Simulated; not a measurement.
Pa87+, configuration [He] 2s2. Method: Dirac Kohn-Sham, BLYP, spin-unpolarised, spherical densities, finite nucleus; Fermi nuclear charge, rms radius 5.6995 fm; computed with a radial shooting solver on a logarithmic mesh with Libxc functionals.

Unscreened Slater integrals over Kohn-Sham orbitals (cm^-1). Large and small components are both included.

\begin{tabular}{lr}
integral & value \\ \hline
F0(2s1/2,2s1/2) & 3604900 \\
F0(2s1/2,1s1/2) & 5296400 \\
G0(2s1/2,1s1/2) & 714910 \\
F0(1s1/2,1s1/2) & 1.5231e+07 \\
\end{tabular}

Time and hardware: the run behind this took 0.03 s (wall time) on one thread (processor not recorded).
